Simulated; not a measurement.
Basis sets compared for `c1ccc(-c2ccc(-c3cccnc3)nc2)nc1`. Total charge 0; singlet. Geometry PBE-D4/def2-SVP. The program on 2 threads of AMD EPYC 7R13 on a shared host and a share (18 GiB) of an NVIDIA H100 80GB HBM3; times are rough, and most runs start from earlier orbitals.

```xyz
29

C    -3.425    3.221   -2.909
C    -4.026    2.444   -1.909
C    -3.226    1.602   -1.128
C    -1.832    1.557   -1.367
C    -0.920    0.690   -0.582
C    -1.345   -0.157    0.462
C    -0.416   -0.940    1.147
C     0.949   -0.873    0.785
C     2.000   -1.674    1.464
C     3.346   -1.557    1.053
C     4.327   -2.314    1.698
C     3.937   -3.173    2.740
N     2.664   -3.300    3.149
C     1.731   -2.571    2.524
N     1.363   -0.062   -0.215
C     0.469    0.682   -0.865
N    -1.261    2.311   -2.334
C    -2.034    3.112   -3.074
H    -4.016    3.897   -3.545
H    -5.112    2.492   -1.736
H    -3.686    0.988   -0.341
H    -2.406   -0.214    0.749
H    -0.754   -1.598    1.959
H     3.579   -0.866    0.230
H     5.384   -2.242    1.400
H     4.687   -3.784    3.274
H     0.700   -2.708    2.893
H     0.839    1.332   -1.674
H    -1.517    3.705   -3.851
```

Single mean-field runs in def2-TZVP are fitted with def2-universal-jkfit.

Binding counts from free atoms (C triplet, N quartet, H doublet) in the same basis, without a counterpoise term.

```json
{"level": "PBE-D4/def2-SVP", "functions": "307", "energy (Eh)": "-741.0731", "HOMO (eV)": "-5.62", "LUMO (eV)": "-2.76", "binding per atom (eV)": "5.55", "wall time": "8 s"}
{"level": "PBE0-D4/def2-SVP", "functions": "307", "energy (Eh)": "-741.1140", "HOMO (eV)": "-6.58", "LUMO (eV)": "-2.03", "binding per atom (eV)": "5.41", "wall time": "9.5 s"}
```

(1) Estimate the rows for PBE-D4/def2-TZVP, PBE0-D4/def2-TZVP (with forces).

Answers

(1) 
```csv
level,functions,energy (Eh),HOMO (eV),LUMO (eV),binding per atom (eV),wall time
PBE-D4/def2-TZVP,624,-741.8555,-5.78,-2.85,5.46,8 s
PBE0-D4/def2-TZVP (with forces),624,-741.8906,-6.56,-2.09,5.32,8 s
```
